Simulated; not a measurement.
The numbers below are computed, except where a source is named.
Q: Coulomb parameter of the 3d shell of the nickel ion Ni2+ in the model configuration [Ar] 3d6 4p2, as a second difference U = [E(n + 0.5) + E(n - 0.5) - 2 E(n)] / (0.5)^2 with all orbitals relaxed. "Bare": the charge of the atom changes with n. "Screened": the 4p shell takes up the change at fixed total charge, which measures U(3d,3d) + U(4p,4p) - 2 U(3d,4p). Code: a radial shooting solver on a logarithmic mesh with Libxc functionals. Model: scalar-relativistic Kohn-Sham, SCAN, spin-unpolarised, spherical densities, finite nucleus; meta-GGA in the generalised Kohn-Sham scheme; Fermi nuclear charge, rms radius 3.7757 fm. Estimate both.

A: U(bare) = 19.481 eV, U(screened by 4p) = 6.632 eV, against the Slater integral F0(3d,3d) = 29.294 eV with frozen orbitals.

Timing: 5 timed runs behind this took 0.11 s of wall time each, on one thread (processor not recorded).
